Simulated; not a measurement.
A set of 12 reactions (redistribution), with CCSD(T)/CBS values in kJ/mol:

```csv
reaction,ΔE
`NC[CH2][ZnH]` + `F[SiH2][O][GeH3]` → `[ZnH][O][GeH3]` + `NCC[SiH2]F`,54.7
`C#[C][Ga]([F])[Cl]` + `CC(C)(C)C[SiH3]` → `C[C](C)(C)[Ga]([F])[Cl]` + `C#CC[SiH3]`,20.0
`B[SiH2]N=C` + `[SiH3]NCS` → `C=N[SiH2]N[SiH3]` + `BCS`,-166.4
`[OH][In]([Br])[Br]` + `[OH][InH][Br]` → `[Br][In]([Br])[Br]` + `[OH][InH][OH]`,-0.5
`OC1COB1[SiH3]` + `BCCBr` → `BB1OCC1O` + `[SiH3]CCBr`,11.6
`[F][Hf]([F])([Cl])[Cl]` + `C[N](C)[Hf]([NH2])([NH2])[F]` → `C[N](C)[Hf]([F])([Cl])[Cl]` + `[NH2][Hf]([NH2])([F])[F]`,-23.3
`C=C[SiH2]CN` + `F[SiH2][SiH](Cl)Cl` → `C=C[SiH2][SiH2]F` + `NC[SiH](Cl)Cl`,-21.1
`CC(C)[O][Al]([CH3])[F]` + `F[SiH]` → `[CH3][Al]([F])[F]` + `CC(C)O[SiH]`,-34.9
`[CH3][GaH][Se]C` + `N#C[SiH3]` → `C[Se]C#N` + `[CH3][GaH][SiH3]`,165.1
`[F][InH][SeH]` + `C[O][GeH2][OH]` → `[CH3][In]([F])[SeH]` + `[OH][GeH2][OH]`,-95.0
`[NH]=[Ta]([NH2])([NH2])[OH]` + `C[O][Ga]([NH2])[Cl]` → `[NH]=[Ta]([NH2])([NH2])[NH2]` + `C[O][Ga]([OH])[Cl]`,47.3
`[F][Hf]([F])([Cl])[Cl]` + `CC1=CC(C(F)(F)F)=[O+][Ti-]([F])([F])([Cl])[O]1` → `[F][Hf]([Cl])([Cl])[Cl]` + `CC1=CC(C(F)(F)F)=[O+][Ti-]([F])([F])([F])[O]1`,-2.9
```

Calculated with an electronic-structure code (gas phase, PBE0-D4/def2-TZVP geometries, no zero-point term in ΔE). CCSD(T)/CBS is the MP2 limit (def2-TZVPP, def2-QZVPP) plus CCSD(T) − MP2 in def2-TZVPP, frozen cores. This one scheme is used for every species. DFT in def2-TZVPP. B3LYP here is the variant with VWN-RPA as its local correlation; programs differ in this. Elements past krypton have def2 core potentials. For Br, Ga, Ge, Hf, In, Se, Ta, Ti outer-core shells are correlated without core-valence functions, which leaves a few kJ/mol of doubt a bond. Scalar relativity is left out up to krypton. One conformer a species, not always the lowest. Close contacts that the SMILES don't draw, and that count in the energies: Zn···N 2.48 Å in `NC[CH2][ZnH]`.

Task: Give the mean, mean absolute and largest difference (level minus CCSD(T)/CBS, kJ/mol) for: r2SCAN-D4, PBE0-D4, B3LYP-D4, ωB97X-V, B2PLYP, PBE, r2SCAN, PBE0, HF/def2-TZVPP, MP2/def2-TZVPP, SCS-MP2/def2-TZVPP, CCSD/def2-TZVPP, CCSD(T)/def2-TZVPP, HF/CBS(def2). (An estimate is asked.)

Result: Computed: 
```csv
level,mean,mean absolute,largest
r2SCAN-D4,-0.5,3.1,-10.9
PBE0-D4,-0.7,4.5,-16.7
B3LYP-D4,0.2,4.0,-11.8
ωB97X-V,1.1,3.6,13.2
B2PLYP,-0.2,2.1,-5.1
PBE,-2.0,7.4,-27.3
r2SCAN,-0.7,3.2,-11.3
PBE0,-1.0,4.9,-18.3
HF/def2-TZVPP,3.5,7.3,23.5
MP2/def2-TZVPP,-1.3,3.1,-7.5
SCS-MP2/def2-TZVPP,0.0,2.0,7.8
CCSD/def2-TZVPP,0.9,3.1,8.4
CCSD(T)/def2-TZVPP,0.9,2.9,8.5
HF/CBS(def2),3.1,7.2,23.7
```

The largest T1 diagnostic in the set is 0.021, for `CC1=CC(C(F)(F)F)=[O+][Ti-]([F])([F])([Cl])[O]1` (customary mark 0.02).

CCSD(T)/CBS is a level of theory with its own doubt, and the functionals carry their triple-zeta basis error, so these figures describe this set and don't rank the functionals.

Wall-clock times of runs on species here (3 to 20 atoms): PBE0-D4/def2-TZVPP single point (47 runs), 0.4 to 31 s each on 2 to 11 threads, plus one NVIDIA H100 GPU for 8 of the runs; wB97X-V/def2-TZVPP single point (47 runs), 1.1 to 39 s each on 2 to 11 threads, plus one NVIDIA H100 GPU for 8 of the runs; MP2/def2-QZVPP single point (41 runs), 4.9 to 72 s each on 2 to 11 threads, plus one NVIDIA H100 GPU for 11 of the runs; PBE0-D4/def2-TZVP vibrational analysis (35 runs), 3.7 s to 6.5 min each on 2 to 4 threads, plus one NVIDIA H100 GPU for 3 of the runs. They ran on various AMD EPYC, Arm Neoverse and Intel Xeon processors (where recorded). Some hosts and some GPUs were shared with other jobs. The program was a development build.
